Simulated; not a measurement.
Np0.25+, configuration [Rn] 5f(up 2, down 2) 6d(up 0.5, down 0.5) 7s(up 1, down 0.75) (fractional occupations, a model configuration). Method: scalar-relativistic Kohn-Sham, PBE, spin-polarised, spherical densities, finite nucleus; Fermi nuclear charge, rms radius 5.7436 fm; computed with a radial shooting solver on a logarithmic mesh with Libxc functionals.

Normalised radial functions P(r) = r R(r), r in bohr:

r	5f up	7s up	7s down
0.000631	0.0000	0.0168	0.0168
0.000869	0.0000	0.0207	0.0207
0.001197	0.0000	0.0252	0.0253
0.001648	0.0000	0.0303	0.0303
0.002269	0.0000	0.0354	0.0354
0.003125	0.0000	0.0401	0.0401
0.004304	0.0000	0.0432	0.0432
0.005927	0.0000	0.0428	0.0428
0.008097	0.0001	0.0368	0.0368
0.01115	0.0002	0.0224	0.0225
0.01536	0.0006	-0.0015	-0.0015
0.02115	0.0018	-0.0322	-0.0322
0.02912	0.0053	-0.0589	-0.0589
0.04011	0.0146	-0.0623	-0.0623
0.05523	0.0376	-0.0243	-0.0243
0.07606	0.0879	0.0464	0.0464
0.1047	0.1805	0.0914	0.0915
0.1442	0.3122	0.0379	0.0379
0.1986	0.4279	-0.0870	-0.0870
0.2736	0.4121	-0.1138	-0.1138
0.3767	0.1623	0.0478	0.0478
0.5188	-0.2828	0.1816	0.1816
0.7145	-0.7129	0.0331	0.0331
0.9839	-0.8979	-0.2356	-0.2357
1.344	-0.8075	-0.2350	-0.2348
1.851	-0.5673	0.1004	0.1011
2.549	-0.3229	0.4661	0.4663
3.511	-0.1530	0.5836	0.5821
4.835	-0.0589	0.4342	0.4340
6.658	-0.0168	0.2000	0.2020
9.169	-0.0031	0.0537	0.0551
12.63	-0.0003	0.0071	0.0075

5f up: eigenvalue -5.726 eV, 1 radial node at r = 0.428 bohr, <r> = 1.41 bohr, 90 % of the charge inside 2.30 bohr. 7s up: eigenvalue -5.589 eV, 6 radial nodes at r = 0.0151, 0.0622, 0.160, 0.350, 0.742, 1.71 bohr, <r> = 3.92 bohr, 90 % of the charge inside 5.71 bohr. 7s down: eigenvalue -5.443 eV, 6 radial nodes at r = 0.0151, 0.0622, 0.160, 0.350, 0.742, 1.71 bohr, <r> = 3.92 bohr, 90 % of the charge inside 5.73 bohr.

Cost: the run behind this took 0.37 s (wall time) on one thread (processor not recorded).
